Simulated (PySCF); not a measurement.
Bonds: In1-N2, In1-C12, In1-C19, In1-C26, N2-C3, N2-C4, C12-C13, C19-C20, C26-C27. N2 carries H5; C3 carries H6, H7, H8; C4 carries H9, H10, H11; C12 carries H14, H15; C13 carries H16, H17, H18; C19 carries H21, H22; C20 carries H23, H24, H25; C26 carries H28, H29; C27 carries H30, H31, H32.

Geometry: PBE0-D3(BJ)/def2-SVP; GIAO shifts from PySCF 2.14, gas phase, scalar relativity only through the core potential, averaged over equivalent atoms.

At wB97X-D/pcSseg-1 (def2-TZVP on In) (313 basis functions, 3.9 min wall time (8.1 min CPU) on 2 threads of an Intel Xeon, shared host):
```tsv
atoms	δ (ppm)
N2	33.9
C3/C4	38.0
C13/C20/C27	14.7
C12/C19/C26	-0.3
H6/H7/H8/H9/H10/H11	2.33
H16/H17/H18/H23/H24/H25/H30/H31/H32	1.18
H5	0.79
H14/H15/H21/H22/H28/H29	0.26
```

References, each an isolated molecule treated in the same way: ¹⁵N (σref 263.98) vs NH3; ¹³C (σref 184.54) and ¹H (σref 31.38) vs TMS.

Predict the values at PBE0/pcSseg-1 (def2-TZVP on In) on the same geometry.

Answers


```
                              atoms  δ at PBE0/pcSseg-1 (def2-TZVP on In)  change
                                 N2                                  38.0    +4.1
                              C3/C4                                  37.8    -0.2
                        C13/C20/C27                                  14.9    +0.2
                        C12/C19/C26                                   1.4    +1.7
                H6/H7/H8/H9/H10/H11                                  2.33   +0.00
H16/H17/H18/H23/H24/H25/H30/H31/H32                                  1.22   +0.04
                                 H5                                  0.90   +0.11
            H14/H15/H21/H22/H28/H29                                  0.34   +0.08
```

Chemical shifts δ = σref − σ; ¹⁵N (σref 265.67) against NH3; TMS for ¹³C (σref 184.41) and ¹H (σref 31.27), all at this level.

The largest change is at N2 (nitrogen bonded to 2 C, In, H). Cost: 313 basis functions, 3.9 min wall time (8.1 min CPU) on 2 threads of an Intel Xeon, shared host. The order of the carbon signals is the same at both levels.

In is described by an effective core potential, so it has no shielding of its own here; spin–orbit effects on the atoms bonded to it, which can be large, are absent, and the values of these neighbours are rough. Experimental scales use liquid or dissolved standards, which lie at an offset from isolated NH3 (liquid NH3: subtract about 20 ppm).
